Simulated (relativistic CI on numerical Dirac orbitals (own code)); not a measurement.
Calculated at this level of theory: Dirac-Coulomb-Breit CI, orbitals from a KLI potential per configuration, model QED (radiative potential, 1s self-energy scaled to tabulated hydrogen-like ionisation energies), unscaled Slater integrals (own radial code, finite nucleus).

Configuration list (outside the closed core [Ar] 3d10): 4s2 4p6 4d2, 4s2 4p6 4d 4f, 4s2 4p5 4d3, 4s2 4p5 4d2 4f, 4s 4p6 4d3, 4s 4p6 4d2 4f, 4s2 4p6 4d 5s, 4s2 4p6 4f 5s, 4s2 4p6 4d 5p, 4s2 4p6 4d 5d, 4p6 4d3 4f, 4s2 4p5 4d2 5s, 4s2 4p6 4d 5f, 4s 4p6 4d 4f 5s, 4s2 4p6 4d 5g, 4s2 4p6 5s 5p, 4s2 4p5 4d2 5d, 4s 4p6 4d2 5s, 4s2 4p6 4d 6s, 4s2 4p6 4d 6d, 4s2 4p6 4f2, 4s2 4p5 4f3, 4s 4p6 4f3, 4p6 4d4, 4p5 4d5, 4p5 4d4 4f, 4s2 4p6 4f 5p, 4s2 4p5 4f2 5p, 4s 4p6 4f2 5p, 4s2 4p6 5s2, 4s2 4p5 4f 5s2, 4s 4p6 4f 5s2, 4s2 4p6 5p2, 4s2 4p5 4f 5p2, 4s 4p6 4f 5p2, 4p6 4d3 5s, 4p5 4d4 5s, 4p5 4d3 4f 5s, 4s 4p6 4d 5s2, 4s 4p5 4d 4f 5s2, 4p6 4d 4f 5s2. Double excitations out of closed p, d and f shells are left out; levels of such configurations are missing from the list, as are those of other unlisted configurations, and high levels can miss mixing partners. These lack a partner that the ground configuration has and come out too high: 4s2 4p5 4d2 5s, 4s2 4p5 4d2 5d, 4s 4p6 4d2 5s.

At this charge energies of transitions that change n are usually good to better than 1 %, and those within a shell (Δn = 0) to a few per cent.

Outline of the computed level scheme of Rn XLIX. Lowest level of each configuration: 4s2 4p6 4d2 3F_2 at 0.000 eV; 4s2 4p5 4d3 3D°_2 at 203.736 eV; 4s2 4p6 4d 4f 3H°_4 at 283.319 eV.

Some strong electric-dipole decays among the lowest 45 levels: 4s2 4p5 4d3 3D°_1 → 4s2 4p6 4d2 3F_2 (6.2e+11 s⁻¹); 4s2 4p5 4d3 3D°_1 → 4s2 4p6 4d2 3F_2 (6.0e+11 s⁻¹); 4s2 4p5 4d3 3F°_2 → 4s2 4p6 4d2 3F_2 (4.2e+11 s⁻¹); 4s2 4p5 4d3 3G°_3 → 4s2 4p6 4d2 3F_2 (3.0e+11 s⁻¹); 4s2 4p5 4d3 3D°_1 → 4s2 4p6 4d2 3P_0 (2.9e+11 s⁻¹); 4s2 4p5 4d3 3D°_1 → 4s2 4p6 4d2 3P_0 (8.8e+10 s⁻¹); 4s2 4p5 4d3 3P°_2 → 4s2 4p6 4d2 3F_2 (5.8e+10 s⁻¹); 4s2 4p5 4d3 3G°_4 → 4s2 4p6 4d2 3F_3 (1.6e+10 s⁻¹).

LS names give the leading component of a level, which can be under half, so a name can repeat, a term be missing and a line seem to break the LS rules.

Timing: the calculation behind this took 10 s of wall time on one thread of Intel Xeon 6975P-C (Granite Rapids). The host was shared with other jobs, which can slow a run.
